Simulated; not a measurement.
Reactions of F3HHfS, SMILES `[F][Hf]([F])([F])[SH]`.

Isolated molecules relaxed with PBE0-D4/def2-TZVP; ΔE leaves out vibrations. CCSD(T)/CBS is the MP2 limit (def2-TZVPP, def2-QZVPP) plus CCSD(T) − MP2 in def2-TZVPP, frozen cores. This one scheme is used for every species. Elements past krypton have def2 core potentials. For Hf outer-core shells are correlated without core-valence functions, which leaves a few kJ/mol of doubt a bond. Each species was taken in one conformer, which may not be the lowest.

(1) Order these by ΔE at CCSD(T)/CBS, lowest first. (Estimate.)
A. `[F][Hf]([F])([F])[SH]` + NH₃ → `[NH2][Hf]([F])([F])[F]` + H₂S
B. `[F][Hf]([F])([F])[SH]` + H₂O → `[OH][Hf]([F])([F])[SH]` + H–F
C. `[F][Hf]([F])([F])[SH]` + HCl → `[F][Hf]([F])([SH])[Cl]` + H–F
D. `[F][Hf]([F])([F])[SH]` + HCl → `[F][Hf]([F])([F])[Cl]` + H₂S
E. `[F][Hf]([F])([F])[SH]` + H₂S → `[F][Hf]([F])([SH])[SH]` + H–F
F. `[F][Hf]([F])([F])[SH]` + `OCC(F)(F)F` → `FC(F)(F)C[O][Hf]([F])([F])[F]` + H₂S

Largest T1 diagnostic: 0.016, for `[F][Hf]([F])([F])[SH]`.

Results:

(1) D (-69.1 kJ/mol), F (-48.9 kJ/mol), C (+12.2 kJ/mol), A (+24.9 kJ/mol), B (+38.3 kJ/mol), E (+79.9 kJ/mol).

Wall times of runs on species here: PBE0-D4/def2-TZVP vibrational analysis (13 runs), 0.8 s to 2.6 min each. They ran on 2 to 4 threads of various AMD EPYC and Arm Neoverse processors (where recorded), plus one NVIDIA H100 GPU for 2 of the runs. Some shared hosts and GPUs; development build.
